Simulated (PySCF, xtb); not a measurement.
2-silylethylsilane (C2H10Si2), SMILES [SiH3]CC[SiH3].

GFN2-xTB (xtb) at its own geometry gives an orbital gap of 5.19 eV and a dipole moment of 0.00 D.

Coordinates come from a B3LYP-D3(BJ)/def2-SVP optimisation. Other conformers were not sampled.

Q: What does PySCF with HF/def2-TZVP give? (The exact figures need the calculation; the answer reports its results.)

A: gap 13.96 eV (levels -10.88 and 3.08 eV), dipole 0.00 D.
